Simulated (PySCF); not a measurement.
Job file and geometry (Å, from GFN2-xTB) of a spin–spin coupling run on `C#[N+][B@H-](C)F`, C₂H₅BFN, B3LYP/pcJ-1 indirect spin-spin coupling, non-relativistic, gas phase (PySCF 2.14.0, density-fitted response routines); density fitting, a coarse starting grid and PySCF grid level 2 are the driver's defaults:

```
$ OMP_NUM_THREADS=1 python probes_run.py task.json out

{"job": {"kind": "j", "xc": "B3LYP", "basis": "pcJ-1"}, "charge": 0, "multiplicity": 1}
C      2.186774    -0.027091    -0.113536
N      1.119376     0.373870    -0.019489
B     -0.333794     0.760803     0.098142
C     -1.130414    -0.664018     0.027088
F     -0.585794     1.591383    -0.989086
H      3.171812    -0.397074    -0.190653
H     -0.419818     1.343735     1.135550
H     -0.969952    -1.167103    -0.922938
H     -0.834313    -1.336280     0.827698
H     -2.194994    -0.473572     0.124697
```

Problem. What does the program print?

Solution. 
```
coarse grid: 8512 points
cycle   1  E = -258.5415938621  dE =  4.987e-01  |g| = 7.263e-01  |ddm| = 2.404e+00
cycle   2  E = -258.1483722716  dE =  3.932e-01  |g| = 1.526e+00  |ddm| = 1.928e+00
cycle   3  E = -258.6575897467  dE = -5.092e-01  |g| = 1.712e-01  |ddm| = 1.376e+00
cycle   4  E = -258.6599424919  dE = -2.353e-03  |g| = 1.429e-01  |ddm| = 1.511e-01
cycle   5  E = -258.6638008035  dE = -3.858e-03  |g| = 3.532e-02  |ddm| = 8.064e-02
cycle   6  E = -258.6640639441  dE = -2.631e-04  |g| = 4.431e-03  |ddm| = 2.347e-02
cycle   7  E = -258.6640681485  dE = -4.204e-06  |g| = 2.087e-03  |ddm| = 5.129e-03
final grid: 83080 points
cycle   8  E = -258.6990804618  dE = -1.099e-04  |g| = 6.275e-03  |ddm| = 1.633e-02
cycle   9  E = -258.6990761748  dE =  4.287e-06  |g| = 7.331e-03  |ddm| = 9.244e-03
cycle  10  E = -258.6990892534  dE = -1.308e-05  |g| = 7.140e-04  |ddm| = 5.418e-03
cycle  11  E = -258.6990893273  dE = -7.386e-08  |g| = 4.718e-04  |ddm| = 8.447e-04
cycle  12  E = -258.6990893678  dE = -4.055e-08  |g| = 1.983e-04  |ddm| = 3.610e-04
cycle  13  E = -258.6990893754  dE = -7.611e-09  |g| = 3.440e-05  |ddm| = 1.007e-04
cycle  14  E = -258.6990893756  dE = -1.814e-10  |g| = 1.553e-05  |ddm| = 2.554e-05
converged SCF energy = -258.6990893756

Indirect spin-spin couplings (Hz)
  i      j    bonds     total        FC       PSO       DSO        SD
  0 C    1 N    1    -53.268   -42.806    -2.721    -0.016    -7.726
  0 C    2 B    2      1.936     1.996     0.078    -0.216     0.079
  0 C    3 C    3      2.711     3.058    -0.280    -0.066         -
  0 C    4 F    3      6.001     4.851     1.710    -0.394    -0.166
  0 C    5 H    1    318.255   319.538    -1.804     0.521         -
  0 C    6 H    3      8.548     8.238     0.784    -0.474         -
  0 C    7 H    4     -0.487    -0.381     0.044    -0.150         -
  0 C    8 H    4     -0.346    -0.242     0.038    -0.142         -
  0 C    9 H    4      1.609     1.669     0.374    -0.434         -
  1 N    2 B    1    -11.134   -11.811     0.959    -0.150    -0.132
  1 N    3 C    2     -2.192    -2.315     0.030    -0.024     0.116
  1 N    4 F    2    -12.009   -17.813     5.382    -0.052     0.473
  1 N    5 H    2    -14.268   -10.525    -3.692     0.549    -0.600
  1 N    6 H    2     -2.852    -2.786     0.103    -0.073    -0.096
  1 N    7 H    3     -1.542    -1.539    -0.004    -0.052     0.053
  1 N    8 H    3     -0.167    -0.207     0.032    -0.056     0.064
  1 N    9 H    3     -6.187    -6.099    -0.181     0.132    -0.039
  2 B    3 C    1     49.961    49.863    -0.732     0.274     0.557
  2 B    4 F    1   -103.009   -95.187   -12.458     0.820     3.815
  2 B    5 H    3      1.232     1.131     0.648    -0.640     0.093
  2 B    6 H    1    118.696   118.404    -1.257     1.417     0.133
  2 B    7 H    2     -6.179    -6.173     0.001    -0.060     0.052
  2 B    8 H    2     -2.132    -2.178    -0.000    -0.037     0.084
  2 B    9 H    2     -6.157    -6.222    -0.069     0.028     0.106
  3 C    4 F    2     23.157    23.555    -1.106    -0.060     0.768
  3 C    5 H    4     -2.887    -2.773     0.159    -0.272         -
  3 C    6 H    2     -3.408    -3.337     0.002    -0.073         -
  3 C    7 H    1    125.998   123.797     1.590     0.611         -
  3 C    8 H    1    123.183   120.897     1.701     0.585         -
  3 C    9 H    1    128.795   126.702     1.521     0.571         -
  4 F    5 H    4      0.190    -1.743     2.470    -1.329     0.792
  4 F    6 H    2     44.015    43.338     2.799    -0.792    -1.329
  4 F    7 H    3      7.198     6.707     0.712    -0.216    -0.005
  4 F    8 H    3     31.136    32.785     0.282    -1.769    -0.163
  4 F    9 H    3      0.190    -0.389     0.802    -0.391     0.168
  5 H    6 H    4     -6.508    -6.426     1.461    -1.543         -
  5 H    7 H    5      0.256     0.360     0.656    -0.760         -
  5 H    9 H    5     -0.840    -0.718     1.252    -1.374         -
  6 H    7 H    3      9.579     9.685     2.058    -2.164         -
  6 H    8 H    3      2.273     2.311     0.278    -0.316         -
  6 H    9 H    3      4.454     4.496     0.350    -0.392         -
  7 H    8 H    2    -12.790   -13.010     2.866    -2.646         -
  7 H    9 H    2    -13.332   -13.525     2.790    -2.598         -
  8 H    9 H    2    -14.496   -14.689     2.893    -2.700         -
```

Size and cost of the density-fitted run: 185 basis functions, 31 s wall time on 1 thread of an Arm Neoverse N1, shared host; peak memory 0.75 GiB.
